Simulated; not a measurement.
Reactions of CH₆SeSi₂ (`[SiH3][SiH]1C[Se]1`).

Gas-phase electronic energies from the program, PBE0-D4/def2-TZVP geometries. CCSD(T)/CBS adds triple-zeta CCSD(T) − MP2 to the extrapolated MP2 energy (def2 sets, frozen cores). This one scheme is used for every species. For Se outer-core shells are correlated without core-valence functions, which leaves a few kJ/mol of doubt a bond. Scalar relativity is left out up to krypton. Each species was taken in one conformer, which may not be the lowest.

Q: Order these by ΔE at CCSD(T)/CBS, lowest first. (An estimate is asked.)
A. `[SiH3][SiH]1C[Se]1` + `BN[SiH2]Cl` → `BN([SiH3])[SiH2]Cl` + `C1[SiH2][Se]1`
B. `[SiH3][SiH]1C[Se]1` + `O[SiH2][SeH]` → `O[SiH2][Se][SiH3]` + `C1[SiH2][Se]1`
C. `[SiH3][SiH]1C[Se]1` + H–F → `F[SiH]1C[Se]1` + SiH₄
D. `[SiH3][SiH]1C[Se]1` + HCl → `Cl[SiH]1C[Se]1` + SiH₄
E. `[SiH3][SiH]1C[Se]1` + `Cl[SiH]1C=C1` → `[SiH3][Si]1(Cl)C=C1` + `C1[SiH2][Se]1`

A: C (-118.7 kJ/mol), D (-85.9 kJ/mol), B (-57.1 kJ/mol), A (-30.7 kJ/mol), E (+2.2 kJ/mol).

Largest T1 diagnostic: 0.012, for `[SiH3][Si]1(Cl)C=C1`.

Wall-clock times of runs on species here (2 to 12 atoms): PBE0-D4/def2-TZVP relaxation (12 runs), 0.65 to 76 s each; PBE0-D4/def2-TZVP vibrational analysis (11 runs), 1.2 s to 3 min each. They ran on 2 to 4 threads of various Arm Neoverse and Intel Xeon processors (where recorded). Some hosts were shared with other jobs. The program was a development build.
